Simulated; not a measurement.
C2H9BO: structure from calculated spectroscopic constants

These gas-phase data were calculated for one isomer of C2H9BO at PBE0-D4/def2-SVP (harmonic, unscaled wavenumbers; equilibrium rotational constants with average atomic masses):

```
rotational constants            : 8.799, 8.009, 4.739 GHz
all wavenumbers above 1500 cm⁻¹ : 3221, 3221, 3161, 3159, 3060, 3054, 2560, 2527, 2442
```

Candidates:

(1) `[BH3-][O+](C)C`, a singlet
(2) `C[BH2-][OH+]C`, a singlet

**Question.** Which candidate do the data belong to?

**Answer.** Candidate (1). No mode falls between 3300 and 4000 cm⁻¹, where the O–H stretch of (2) would stand.

The same quantities for all candidates:

```
     rotational constants (GHz)                           wavenumbers above 1500 cm⁻¹  E above the lowest, PBE0-D4/def2-SVP (kcal/mol)
(1)         8.799, 8.009, 4.739  3221, 3221, 3161, 3159, 3060, 3054, 2560, 2527, 2442                                             15.1
(2)         22.65, 3.606, 3.351  3838, 3214, 3176, 3133, 3104, 3070, 3022, 2510, 2437                                              0.0
```

Harmonic stretches to hydrogen usually lie a few per cent above observed fundamentals. Each candidate is one conformer. Programs: an electronic-structure code.

Time and hardware: 4 timed runs behind this (inputs of 13 atoms) needed 7.5 to 69 s of wall time each, on 2 threads of Intel Xeon 6975P-C (Granite Rapids). Launch command: `dft run input.yaml --threads 2 --pin off --max-ram 5220MiB --events-out events.jsonl --progress --plain --runs-dir runs`. The hosts were shared with other jobs. The program was a development build.
